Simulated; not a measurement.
Ideal-gas functions of CH3AlClGa (`[Cl][Al]1[CH2][GaH]1`) at 800 K and 1 bar, from a frequency run at PBE0-D4/def2-TZVP.

Molar mass 147.19 g/mol, point group C1 (symmetry number 1), electronic degeneracy 1, moments of inertia 43.103, 500.223, 538.822 u Å². Harmonic wavenumbers (cm⁻¹, unscaled): 56, 117, 250, 281, 391, 434, 509, 573, 632, 748, 845, 1313, 1936, 2858, 3136.

Use S(trans) = R[1.5 ln M + 2.5 ln T − 1.1517]; rotational temperatures θ = 24.2544 K / I; S(rot) = R[ln(√π/σ · √(T³/θAθBθC)) + 1.5]; for each mode x = 1.438777 ν̃/T, S = R[x/(eˣ − 1) − ln(1 − e⁻ˣ)] and H = RT x/(eˣ − 1); 1 cm⁻¹ = 0.0119627 kJ/mol; R = 8.31446 J/(mol·K).

Problem. By hand: the entropy, in J/(mol·K).

Solution. Translation 191.6. Rotation: θ = 0.5627, 0.0485, 0.045 K, giving 128.5. Vibration, mode by mode: 27.40, 21.29, 15.03, 14.08, 11.41, 10.58, 9.33, 8.42, 7.68, 6.45, 5.59, 2.87, 1.18, 0.30, 0.20, in all 141.8. Electronic 0.0. Sum 461.9 J/(mol·K).

Problem. By hand: H − E and G − E in kJ/mol, counted from the electronic energy.

Solution. Zero-point energy ½ × 14079 × 0.0119627 = 84.2; thermal vibration 51.8; translation, rotation and pV give 4 RT = 26.6. H − E = 162.6 kJ/mol, and G − E = 162.6 − 800 × 461.9/1000 = -206.9 kJ/mol.

Vibration gives 31 % of the entropy, 48.7 J/(mol·K) of it from the modes under 150 cm⁻¹: soft modes count most, and the harmonic formula is weakest for them. The sum counts one conformer and one mirror image; others add a mixing term.

Wall times of runs on this molecule (7 atoms): PBE0-D4/def2-TZVP relaxation, 40 s; PBE0-D4/def2-TZVP vibrational analysis, 80 s. They ran on 2 threads of Intel Xeon 6975P-C. The hosts were shared with other jobs. The program was a development build.
